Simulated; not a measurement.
Reactions of `C=C(C)[SiH2]F`.

Computed with an electronic-structure code on PBE0-D4/def2-TZVP structures; ΔE is electronic, products minus reactants. CBS: MP2 limit from def2 TZ/QZ plus the TZ coupled-cluster correction, frozen cores. This one scheme is used for every species. def2 core potentials past Kr. For I outer-core shells are correlated without core-valence functions, which leaves a few kJ/mol of doubt a bond. One conformer a species, not always the lowest.

Problem. Order these by ΔE at CCSD(T)/CBS, lowest first. (An estimate is asked.)
A. `C=C(C)[SiH2]F` + `N[SiH2][SiH3]` → `F[SiH2]N[SiH2][SiH3]` + `C=CC`
B. `C=C(C)[SiH2]F` + HI → `C=C(C)I` + `F[SiH3]`
C. `C=C(C)[SiH2]F` + `OCO` → `OCO[SiH2]F` + `C=CC`
D. `C=C(C)[SiH2]F` + `[AlH3]` → `C=[C](C)[AlH2]` + `F[SiH3]`
E. `C=C(C)[SiH2]F` + `O[SiH2]S` → `O[SiH2]S[SiH2]F` + `C=CC`

Solution. C (-103.3 kJ/mol), A (-79.9 kJ/mol), E (-67.5 kJ/mol), D (-0.8 kJ/mol), B (+37.3 kJ/mol).

Largest T1 diagnostic: 0.012, for `F[SiH2]N[SiH2][SiH3]`.

Wall-clock times of runs on species here: PBE0-D4/def2-TZVP vibrational analysis (7 runs), 3.6 s to 2.5 min each. They ran on 2 to 4 threads of various AMD EPYC and Arm Neoverse processors (where recorded). Some shared hosts; development build.
